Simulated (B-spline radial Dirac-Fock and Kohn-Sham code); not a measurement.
Calculated with a B-spline atomic structure program, using Dirac-Fock energy differences between relaxed states, corrected for Breit and QED terms. Free neutral atoms.

**Question.** Order these X-ray lines by photon energy, lowest first.
A. Re Lβ3
B. Lr Lℓ
C. Ta Lβ6
D. Sm Lη
E. Er Lγ2
F. Pu Lα1

**Answer.** D (5583.3 eV), C (9308.7 eV), E (9387.0 eV), A (10162.9 eV), F (14277.0 eV), B (14423.2 eV).
